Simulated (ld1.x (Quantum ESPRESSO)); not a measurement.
Scattering properties, PAW potential for manganese (Mn)

| Property | Result |
| --- | --- |
| Element | manganese (Mn) |
| Generator | ld1.x (Quantum ESPRESSO) 7.5 |
| Type | PAW |
| Functional | LDA (PZ) |
| Relativity | scalar-relativistic |
| Frozen core | [Ne] |
| Valence charge | 15 |
| Reference configuration | 3s2 3p6 3d5 4s1 4p1 |
| Partial waves | 3s (bound): rcut 1.15, rcutus 1.20 bohr; 4s (bound): rcut 1.15, rcutus 1.20 bohr; 3p (bound): rcut 1.35, rcutus 1.50 bohr; 4p (bound): rcut 1.35, rcutus 1.50 bohr; 3d (bound): rcut 0.80, rcutus 1.10 bohr; 3d channel at 3.85 Ry: rcut 0.80, rcutus 1.10 bohr |
| Local potential | all-electron potential smoothed inside 1.00 bohr (lloc = -2) |
| Core correction | a·sin(br)/r model core inside 0.85 bohr |
| Augmentation charge | BESSEL, radius 0.70 bohr |

The phase is arctan(r·u′/u) with u = r·R(r), unwrapped; energies in Ry, scanned from -8 to 5 Ry. A pole is an energy at which the radial function vanishes at the test radius. The pseudo phase is shifted by a multiple of π to meet the all-electron one at the reference energy, and phase errors are pseudo minus all-electron; the curves can meet again beyond the range given. Levels narrower than the energy grid can be missing from the lists of poles.

```csv
channel,radius (bohr),reference energy (Ry),"poles, all-electron","poles, pseudo",unbroken range about the reference energy with phases within 0.05 rad,phase error 1 Ry above the reference energy (rad)
s,1.65,-0.46,-5.96,-5.96,the whole range,-0.001
p,1.65,-0.16,-3.50,"-3.52, 3.75",below 1.4,-0.011
d,1.65,-0.63,0.42,0.42,the whole range,+0.000
```

The ghost test of this file was not conclusive. Its overlap operator is not positive definite in a basis up to 400 Ry (lowest eigenvalue p -0.05), so the file is unfit for use: the generalised eigenproblem breaks down once the basis is large enough, and its test numbers describe a broken file.

Phases in the s channel:

| E (Ry) | all-electron | pseudo |
| --- | --- | --- |
| -8.00 | 1.212 | 1.212 |
| -7.76 | 1.175 | 1.174 |
| -7.52 | 1.117 | 1.116 |
| -7.28 | 1.014 | 1.014 |
| -7.04 | 0.787 | 0.786 |
| -6.80 | 0.096 | 0.095 |
| -6.56 | -0.974 | -0.974 |
| -6.32 | -1.373 | -1.373 |
| -6.08 | -1.525 | -1.525 |
| -5.84 | -1.603 | -1.603 |
| -5.60 | -1.651 | -1.651 |
| -5.36 | -1.685 | -1.685 |
| -5.12 | -1.711 | -1.711 |
| -4.88 | -1.732 | -1.732 |
| -4.64 | -1.749 | -1.749 |
| -4.40 | -1.765 | -1.765 |
| -4.16 | -1.780 | -1.780 |
| -3.92 | -1.793 | -1.794 |
| -3.68 | -1.806 | -1.807 |
| -3.44 | -1.820 | -1.820 |
| -3.20 | -1.833 | -1.833 |
| -2.96 | -1.846 | -1.846 |
| -2.72 | -1.860 | -1.860 |
| -2.48 | -1.875 | -1.875 |
| -2.24 | -1.890 | -1.890 |
| -2.00 | -1.907 | -1.907 |
| -1.76 | -1.924 | -1.925 |
| -1.52 | -1.944 | -1.944 |
| -1.28 | -1.965 | -1.965 |
| -1.04 | -1.989 | -1.989 |
| -0.80 | -2.015 | -2.015 |
| -0.56 | -2.045 | -2.045 |
| -0.32 | -2.079 | -2.079 |
| -0.08 | -2.119 | -2.119 |
| 0.16 | -2.165 | -2.165 |
| 0.40 | -2.219 | -2.219 |
| 0.64 | -2.283 | -2.284 |
| 0.88 | -2.361 | -2.362 |
| 1.12 | -2.455 | -2.458 |
| 1.36 | -2.570 | -2.574 |
| 1.60 | -2.709 | -2.715 |
| 1.84 | -2.873 | -2.882 |
| 2.08 | -3.060 | -3.073 |
| 2.32 | -3.259 | -3.276 |
| 2.56 | -3.457 | -3.477 |
| 2.80 | -3.639 | -3.661 |
| 3.04 | -3.797 | -3.819 |
| 3.28 | -3.929 | -3.952 |
| 3.52 | -4.039 | -4.061 |
| 3.76 | -4.128 | -4.150 |
| 4.00 | -4.203 | -4.223 |
| 4.24 | -4.264 | -4.285 |
| 4.48 | -4.316 | -4.336 |
| 4.72 | -4.360 | -4.380 |
| 4.96 | -4.398 | -4.417 |

Cost: the run behind this took 4.2 s of wall time on one thread (processor not recorded).
